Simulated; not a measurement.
Results of a calculation; reference values are marked as such.
Exchange energies: the exact (Fock) value of the Kohn-Sham orbitals and density-functional approximations, in hartree. Species: P4+ [Ne] 3s1; Al2+ [Ne] 3s1. Code: a radial shooting solver on a logarithmic mesh with Libxc functionals. Model: non-relativistic Kohn-Sham, PBE, spin-polarised, spherical densities, point nucleus. Every spin shell is full or empty, so the densities are truly spherical. Functionals are evaluated on that one density, not self-consistently.

functional       P4+      Al2+
exact       -21.2992  -17.6533
LDA          -19.514   -16.153
B88          -21.293   -17.663
PBE          -21.169   -17.562
PBEsol       -20.519   -17.009
revPBE       -21.273   -17.651
RPBE         -21.305   -17.679
WC           -20.932   -17.356
B86b         -21.308   -17.679
EV93         -21.603   -17.946
TPSS         -21.349   -17.714
revTPSS      -21.211   -17.603
MS2          -21.326   -17.696

Of two timed runs behind this, the shorter needed 0.17 s of wall time and the longer 0.18 s, on one thread (processor not recorded).
